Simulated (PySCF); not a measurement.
A mixed set of molecules.

All values: wB97X-D/def2-SVPD (PySCF) at PBE0-D3(BJ)/def2-SVP geometries, gas phase, one conformer each. Core orbitals are frozen in the response; Δα² is half the sum of the squared differences of the principal polarisabilities. Atoms past krypton carry effective core potentials.

Question: Rank by polarisability anisotropy Δα, highest first.
A. `[CH3:1][CH2:2][P:3]1[CH2:4][CH2:5]1` with C1–C2–P3–C4 -94°
B. Cu(CO)(SMe), `C[S][Cu]<-[C-]#[O+]`
C. `[H]B([H])([H])<-[C-]#[N+]C` (B(CNMe)H3)
D. Cu(CO)(OtBu), `CC(C)(C)[O][Cu]<-[C-]#[O+]`
E. `CC(C)(C)S(C)(=O)=O`
F. SnH2Me(NCO) (`O=C=[N][SnH2][CH3]`)

Answer: B (7.81 Å³), D (7.27 Å³), C (5.57 Å³), F (4.00 Å³), A (3.16 Å³), E (1.49 Å³).

Question: Rank by HOMO energy, highest first.
A. `[H]B([H])([H])<-[C-]#[N+]C`
B. `CC(C)(C)[O][Cu]<-[C-]#[O+]`
C. `P1(CC)CC1`
D. `C[S][Cu]<-[C-]#[O+]`

Answer: D (-7.67 eV), B (-8.36 eV), C (-8.85 eV), A (-9.95 eV).

Question: Rank by HOMO–LUMO gap, highest first.
A. `C[S][Cu]<-[C-]#[O+]`
B. `CC(C)(C)S(C)(=O)=O`
C. `[H][Sn]([H])([CH3])[N]=C=O`
D. `[H]B([H])([H])<-[C-]#[N+]C`
E. `CC(C)(C)[O][Cu]<-[C-]#[O+]`
F. `CCP1CC1`

Answer: B (11.78 eV), D (11.48 eV), C (11.24 eV), F (11.06 eV), E (7.76 eV), A (6.83 eV).

All values together:

| SMILES | formula | μ (D) | HOMO (eV) | LUMO (eV) | α (Å³) | Δα (Å³) | electrons | α per electron (Å³) | ΔSCF removal energy (eV) |
| --- | --- | --- | --- | --- | --- | --- | --- | --- | --- |
| CC(C)(C)S(C)(=O)=O | C5H12O2S | 4.81 | -9.90 | 1.88 | 12.95 | 1.49 | 74 | 0.175 | 10.04 |
| CCP1CC1 | C4H9P | 1.34 | -8.85 | 2.21 | 10.90 | 3.16 | 48 | 0.227 | 9.11 |
| [H]B([H])([H])<-[C-]#[N+]C | C2H6BN | 6.48 | -9.95 | 1.53 | 8.10 | 5.57 | 30 | 0.270 | 10.50 |
| CC(C)(C)[O][Cu]<-[C-]#[O+] | C5H9CuO2 | 3.40 | -8.36 | -0.60 | 13.90 | 7.27 | 84 | 0.166 | – |
| [H][Sn]([H])([CH3])[N]=C=O | C2H5NOSn | 4.54 | -9.87 | 1.37 | 10.76 | 4.00 | 82 | 0.131 | 10.20 |
| C[S][Cu]<-[C-]#[O+] | C2H3CuOS | 4.36 | -7.67 | -0.83 | 11.37 | 7.81 | 68 | 0.167 | – |

Conformers: `[CH3:1][CH2:2][P:3]1[CH2:4][CH2:5]1` with C1–C2–P3–C4 -94°.

A dash marks a removal energy that wasn't run or isn't settled.

Question: How closely does the mean polarisability follow the number of electrons in this set?

Answer: The correlation coefficient is 0.82; α per electron runs from 0.131 to 0.270 Å³.

Cost: 6 timed runs behind this (TDDFT wB97X-D/def2-SVPD; inputs of 8 to 20 atoms) took 21 s to 6.8 min of wall time each (median 64 s), on one thread of various AMD EPYC, Arm Neoverse and Intel Xeon processors (where recorded). Some hosts were shared with other jobs.
